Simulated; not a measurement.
Lu I, configuration [Xe] 4f14 5d1 6s2 (the NIST ground configuration).

All-electron calculation, non-relativistic Kohn-Sham, BLYP, spin-polarised, spherical densities, point nucleus; open shells are filled with parallel spins first (spin-orbit coupling, left out, can overturn this in heavy ions); relativity is left out, which matters for an element this heavy. Program: a radial shooting solver on a logarithmic mesh with Libxc functionals.

Energy parts (eV):
| part | energy |
|---|---|
| total | -377051.20 |
| kinetic | 376962.48 |
| electron-nucleus | -897909.66 |
| Hartree | 151709.89 |
| exchange-correlation | -7813.90 |

Orbitals (lengths in bohr, moments of r in powers of bohr; <r^-3> diverges for s and p1/2; r(max) is where P^2 peaks):
orbital  occ.  eigenvalue (eV)  <r^-3>   r(max)       <r^4>   <1/r>
1s down     1        -58471.34       -  0.01416   9.346e-07   70.46
1s up       1        -58471.34       -  0.01416   9.346e-07   70.46
2s up       1        -9514.125       -  0.07725   0.0001539   16.48
2s down     1        -9514.100       -  0.07725   0.0001539   16.48
2p up       3        -9101.441   12450  0.06001  0.00009716   16.52
2p down     3        -9101.423   12450  0.06001  0.00009716   16.52
3s up       1        -2136.415       -   0.2130    0.005465   6.306
3s down     1        -2136.414       -   0.2130    0.005465   6.306
3p up       3        -1947.190    2628   0.2009    0.004909   6.254
3p down     3        -1947.188    2628   0.2009    0.004909   6.254
3d up       5        -1594.391   459.8   0.1590    0.003390   6.171
3d down     5        -1594.379   459.8   0.1590    0.003390   6.171
4s up       1        -411.0010       -   0.4816      0.1326   2.701
4s down     1        -410.9899       -   0.4816      0.1326   2.701
4p up       3        -333.5553   586.9   0.4837      0.1489   2.606
4p down     3        -333.5432   586.8   0.4837      0.1489   2.606
4d up       5        -193.3451   87.58   0.4830      0.2008   2.400
4d down     5        -193.3280   87.58   0.4830      0.2006   2.400
5s up       1         -50.6844       -    1.137       5.158   1.021
5s down     1         -50.3639       -    1.136       5.120   1.023
5p up       3         -30.0207   72.49    1.243       9.134  0.8954
5p down     3         -29.6336   73.03    1.240       9.068  0.8978
4f up       7         -14.9395   14.70   0.4608       1.141   1.879
4f down     7         -14.8745   14.73   0.4607       1.115   1.882
6s up       1          -4.0583       -    3.296       498.3  0.3197
6s down     1          -3.8006       -    3.341       546.0  0.3132
5d up       1          -2.6749   3.440    1.789       176.4  0.5104
5d down     0          -2.2561   3.343    1.788       213.5  0.5013
6p up       0          -1.3601   3.778    4.374        2155  0.2299
6p down     0          -1.2351   3.393    4.498        2491  0.2222

The highest occupied level is 5d up at -2.675 eV. Summed over all electrons, <r^2> = 78.43 bohr^2, which gives a Langevin (diamagnetic) susceptibility term of -62.1 x 10^-6 cm^3/mol.

Time and hardware: the calculation behind this took 0.37 s of wall time on one thread (processor not recorded).
